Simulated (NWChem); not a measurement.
|  | SMILES | formula | geometry optimised at |
|---|---|---|---|
| A | C#CS(C)(=O)=O | C3H4O2S | B3LYP/6-31G* (spherical d) |
| B | C/C=N/B(F)F | C2H4BF2N | B3LYP/6-31G* (spherical d) |
| C | SB(F)F | BHSF2 | B3LYP/6-31G* (spherical d) |
| D | Cl[C]F | CClF, singlet | PBE0/def2-SVP |

Task: Rank by dipole moment, lowest first, as NWChem gives it at M06-2X/def2-SVP. Flexible species stand in one conformer each, which need not be the lowest.

Result: D (0.85 D), C (1.32 D), B (3.60 D), A (4.72 D)
